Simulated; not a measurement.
The structure below was handed to an optimiser as a first guess. LaF3 (intended: bonds La1–F2, La1–F3, La1–F4), all coordinates scaled by 1.25.

```xyz
4

La    -0.0001     0.0000     0.0000
F     -2.1028    -1.2885     0.0620
F      0.0231     2.2784    -0.9455
F      2.0797    -0.9899     0.8836
```
Charge 0, spin multiplicity 3.

Method: PBE0/def2-TZVP with def2 ECPs, unrestricted.

After 6 energy evaluations the energy has fallen by 0.85 eV and the intended bonds are there. The end point (C2v): first-order saddle, 46i cm⁻¹. The lowest imaginary mode moves mainly F4, F2, F3.
Pushed off the saddle, the structure relaxes by a further 0.010 eV and now the bonds are those of the previous point (now against before: sorted bond angles differing by up to 24°). The end point (C2v): minimum.

Final geometry:
```xyz
4

La    -0.0176     0.1228    -0.0547
F     -1.6448    -1.3117     0.1752
F      0.0249     2.1572    -0.8947
F      1.5517    -1.1166     0.8169
```

Another start of this set ends 0.337 eV lower at this level (same bonds; that end against this one: F–La 2.12/2.29/2.41 against 2.18/2.20 Å; sorted bond angles differing by up to 48°, perhaps another electronic state; Cs). At the end point <S²> = 2.01. Spin–orbit coupling is left out, which matters for heavy atoms. The multiplicity was held at 3; this triplet is an excited state, since the ground state of LaF3 is a closed-shell singlet, which was not computed here. Bonds are judged by distance (1.2 times the sum of covalent radii, 1.32 for bridging hydrogen, 1.5 where pieces are held stiffly; atoms across a flat four-ring of two O, N, S or halogen bridges, and doubly bridged s-block atoms, are not joined).
